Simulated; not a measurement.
Polarisabilities and homonuclear dispersion coefficients (atomic units). Code: a radial shooting solver on a logarithmic mesh with Libxc functionals. Model: scalar-relativistic Kohn-Sham, LB94 model potential, spin-polarised, spherical densities, finite nucleus; open shells are filled with parallel spins first (spin-orbit coupling, left out, can overturn this in heavy ions); Fermi nuclear charge, rms radius of each element as measured or else 0.836 A^(1/3) + 0.57 fm. Response by self-consistent Sternheimer equations with the Hartree and adiabatic LDA kernel, the relativistic mass of each level held fixed and spin-orbit coupling left out. For heavy and open-shell atoms this level of theory can miss by tens of per cent. "Uncoupled" leaves out the induced potential. Quadrupole and octupole values are given only where no p, d or f shell is open.

| species | configuration | alpha1 (bohr^3) | alpha1, uncoupled | C6 | recommended alpha1 |
|---|---|---|---|---|---|
| Hs | [Rn] 5f14 6d6 7s2 | 38.68 | 81.27 | 469.1 | 36 +/- 4 |
| Hs+ | [Rn] 5f14 6d5 7s2 | 25.44 | 50.01 | 267.7 | - |
| Hs2+ | [Rn] 5f14 6d5 7s1 | 17.11 | 29.57 | 148.8 | - |
| Hs3+ | [Rn] 5f14 6d4 7s1 | 12.51 | 20.75 | 95.37 | - |
| Hs4+ | [Rn] 5f14 6d4 | 7.045 | 11.19 | 46.22 | - |
| Hs5+ | [Rn] 5f14 6d3 | 5.070 | 8.161 | 30.30 | - |
| Hs6+ | [Rn] 5f14 6d2 | 3.726 | 6.190 | 20.55 | - |

Recommended values: Schwerdtfeger and Nagle, table of static dipole polarisabilities (2023 update), measured or computed.

Timing: 7 timed runs behind this took 4 to 4.7 s of wall time each (median 4.2 s), on one thread (processor not recorded).
